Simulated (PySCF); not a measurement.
PySCF input:

```python
from pyscf import gto, scf, dft

mol = gto.M(
    atom='''
    Ge   -0.00794673    0.00413188    0.72662065
    Cl    1.09912663    1.29182120   -0.67930737
    Cl   -1.08416808   -1.29959887   -0.68844914
    ''',
    basis='def2-tzvpd',
    charge=0,
    spin=0,
    verbose=4,
)

mf = dft.RKS(mol, xc='tpss').density_fit(auxbasis='def2-universal-jkfit')
mf.grids.level = 3
mf.conv_tol = 1e-9
mf.max_cycle = 100
mf.max_memory = 1500
mf.kernel()
if not mf.converged:
    mf = mf.newton()
    mf.kernel(mf.make_rdm1())
mf.analyze()
```

Q: Predict the final energy.

A: -2997.53512 Eh (TPSS/def2-TZVPD).
